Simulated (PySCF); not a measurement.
Choosing a molecule for a target property.

Species are written as SMILES; each is one conformer at its optimised geometry, gas phase, non-relativistic unless stated. Electronic properties by PySCF.

Dipoles, sizes and rotational constants follow the conformer. The torsions of the flexible species, by atom-mapped SMILES:
- `[CH:1]#[C:2][CH2:3][C@@H:4]([CH3:5])[CH2:6][CH:7]([CH3:8])[CH3:9]`: C2–C3–C4–C5 -66°, C3–C4–C6–C7 58°, C4–C6–C7–C8 180°
- `[CH3:1][CH2:2][c:3]1[cH:4][cH:5][cH:6][c:7]([Cl:8])[cH:9]1`: C1–C2–C3–C4 -89°
- `[CH3:1][Si:2]([F:3])([F:4])[N:5]=[C:6]=[O:7]`: C1–Si2–N5–C6 -3°

Problem. Wanted: HOMO–LUMO gap above 10.5 eV (PBE0/pcSseg-1) and HOMO energy below -7.4 eV (PBE0/pcSseg-1), at GFN2-xTB geometries. Which candidate meets both?
A. `CCc1cccc(Cl)c1`
B. `[SiH4]`
C. `C[Si](F)(F)N=C=O`
D. `C#CC[C@@H](C)CC(C)C`

Solution. B. Computed values:
```csv
species,HOMO–LUMO gap,HOMO energy
CCc1cccc(Cl)c1,6.62 eV,-7.07 eV
C#CC[C@@H](C)CC(C)C,8.74 eV,-7.69 eV
C[Si](F)(F)N=C=O,9.80 eV,-9.33 eV
[SiH4],11.22 eV,-9.96 eV
```

Run times: 4 timed runs behind this (PBE0/pcSseg-1 NMR shielding; inputs of 5 to 25 atoms) needed 1.7 to 46 s of wall time each, on one thread (processor not recorded).
